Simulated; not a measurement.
Values are calculated unless marked as measured or tabulated.
Rh IV, 42 electrons, occupied as [Ar] 3d10 4s1.75 4p6 4d6 5p0.25 (fractional occupations, a model configuration). Code: a radial shooting solver on a logarithmic mesh with Libxc functionals. Model: scalar-relativistic Kohn-Sham, PBE, spin-unpolarised, spherical densities, finite nucleus; Fermi nuclear charge, rms radius 4.4945 fm.

Normalised radial functions P(r) = r R(r), r in bohr:

```
   r/bohr * 5p (the largest magnitude, 0.69, reaches the edge; | marks zero)
 0.001503                             *
 0.002037                             *
 0.002739                             *
 0.003683                             *
 0.004991                             *
  0.00671                             *
 0.009021                             *
  0.01213                             |*
  0.01644                             |*
   0.0221                             | *
  0.02971                             |  *
  0.04027                             |   *
  0.05414                             |    *
  0.07279                             |     *
  0.09865                             |    *
   0.1326                             |*
   0.1783                          *  |
   0.2398                     *       |
   0.3249                     *       |
   0.4369                            *|
   0.5873                             |       *
    0.796                             |             *
     1.07                             |       *
    1.439                       *     |
     1.95       *                     |
    2.622  *                          |
    3.525        *                    |
    4.739                   *         |
    6.423                           * |
    8.635                             *
    11.61                             *
```

5p: eigenvalue -23.285 eV, 3 radial nodes at r = 0.146, 0.458, 1.28 bohr, <r> = 2.84 bohr, 90 % of the charge inside 4.09 bohr.

Timing: the run behind this took 0.21 s (wall time) on one thread (processor not recorded).
